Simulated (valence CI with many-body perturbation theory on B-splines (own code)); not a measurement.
## Level structure of Lr XL

Computed by valence CI with perturbative core correlation (CI+MBPT): four valence electrons over a frozen Dirac-Fock core [Kr] 4d10 4f14, radial functions for each j: 11 s, 11 p, 10 d, 8 f, 5 g, 2 h, with the one-electron correlation potential Σ1 (screened to all orders), the two-electron term Σ2, the three-electron term Σ3, Breit, model QED; selected single and double excitations, second order for the rest, scaled by the run's own slope (own B-spline code, finite nucleus).

No measured spectrum was set against this ion. As an estimate, large intervals hold to a few tenths of a per cent, small ones and those within an open d or f shell to about a per cent. The list stops below the first excitations out of the core.

Levels 1 to 5 of 5, with energies above the lowest level, (5s^2 5p1/2^2) J=0. "Leading %" is the weight of the configuration and term that name the level; weights of strongly mixed levels are sums over their largest components and can fall short, so below about 35 % the name and the second component can differ from the true leading terms, or belong to a minority configuration. In the jj column 3d3/2^4 stands for four electrons in 3d with j = 3/2.

```tsv
No.	Configuration	Term	J	E (eV)	Leading %	Leading jj	Second component
1	5s2 5p2	3P	0	0.00	68	5s^2 5p1/2^2 (100 %)	32 % 5s2 5p2 1S
2	5s2 5p2	3P	1	148.45	100	5s^2 5p1/2 5p3/2 (100 %)	
3	5s2 5p2	1D	2	151.58	65	5s^2 5p1/2 5p3/2 (100 %)	35 % 5s2 5p2 3P
4	5s 5p3	3P°	2	239.33	48	5s 5p1/2^2 5p3/2 (98 %)	26 % 5s 5p3 5S°
5	5s 5p3	3D°	1	249.78	32	5s 5p1/2^2 5p3/2 (97 %)	29 % 5s 5p3 1P°
```

The ionisation energy to 5s2 5p 2P°_1/2 of the next ion comes out as 1590.8 eV (NIST: 1570 ± 80 eV (theoretical)). All 5 levels together are meant to be complete up to 285.05 eV.

Timing: the run behind this took 2.7 min of wall time on one thread of Intel Xeon Platinum 8259CL (Skylake/Cascade Lake). The host was shared, so the time is rough.
